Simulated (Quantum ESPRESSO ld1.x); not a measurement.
The numbers below are computed, except where a source is named.
The protactinium ion Pa34+, configuration [Kr] 4d10 4f11. Code: ld1.x of Quantum ESPRESSO 7.5. Model: Dirac Kohn-Sham, LDA (Slater exchange, Gunnarsson-Lundqvist correlation), spin-unpolarised, spherical densities, point nucleus; open shells fill j = l - 1/2 first.

Unscreened Slater integrals over Kohn-Sham orbitals (cm^-1). Large and small components are both included. Empty in this configuration: 5s1/2.

| integral | value |
|---|---|
| F0(4f7/2,4f7/2) | 590930 |
| F2(4f7/2,4f7/2) | 310870 |
| F4(4f7/2,4f7/2) | 202280 |
| F6(4f7/2,4f7/2) | 147800 |
| F0(4f7/2,4f5/2) | 594640 |
| F2(4f7/2,4f5/2) | 312290 |
| F4(4f7/2,4f5/2) | 203080 |
| G2(4f7/2,4f5/2) | 309300 |
| G4(4f7/2,4f5/2) | 201230 |
| G6(4f7/2,4f5/2) | 147020 |
| F0(4f7/2,4d5/2) | 569540 |
| F2(4f7/2,4d5/2) | 284040 |
| F4(4f7/2,4d5/2) | 184380 |
| G1(4f7/2,4d5/2) | 300600 |
| G3(4f7/2,4d5/2) | 203900 |
| G5(4f7/2,4d5/2) | 148740 |
| F0(4f7/2,4d3/2) | 577900 |
| F2(4f7/2,4d3/2) | 289510 |
| G3(4f7/2,4d3/2) | 209450 |
| G5(4f7/2,4d3/2) | 152340 |
| F0(4f7/2,5s1/2) | 392790 |
| G3(4f7/2,5s1/2) | 45131 |
| F0(4f5/2,4f5/2) | 598440 |
| F2(4f5/2,4f5/2) | 313840 |
| F4(4f5/2,4f5/2) | 203980 |
| F0(4f5/2,4d5/2) | 572760 |
| F2(4f5/2,4d5/2) | 284170 |
| F4(4f5/2,4d5/2) | 184010 |
| G1(4f5/2,4d5/2) | 297710 |
| G3(4f5/2,4d5/2) | 202060 |
| G5(4f5/2,4d5/2) | 147420 |
| F0(4f5/2,4d3/2) | 581300 |
| F2(4f5/2,4d3/2) | 289850 |
| G1(4f5/2,4d3/2) | 311310 |
| G3(4f5/2,4d3/2) | 209870 |
| F0(4f5/2,5s1/2) | 393830 |
| G3(4f5/2,5s1/2) | 44298 |
| F0(4d5/2,4d5/2) | 558830 |
| F2(4d5/2,4d5/2) | 284940 |
| F4(4d5/2,4d5/2) | 193030 |
| F0(4d5/2,4d3/2) | 566330 |
| F2(4d5/2,4d3/2) | 287890 |
| G2(4d5/2,4d3/2) | 285820 |
| G4(4d5/2,4d3/2) | 193680 |
| F0(4d5/2,5s1/2) | 389360 |
| G2(4d5/2,5s1/2) | 47870 |
| F0(4d3/2,4d3/2) | 574280 |
| F2(4d3/2,4d3/2) | 291580 |
| F0(4d3/2,5s1/2) | 391660 |
| G2(4d3/2,5s1/2) | 45486 |
| F0(5s1/2,5s1/2) | 328500 |

Time and hardware: the calculation behind this took 1.6 s of wall time on one thread (processor not recorded).
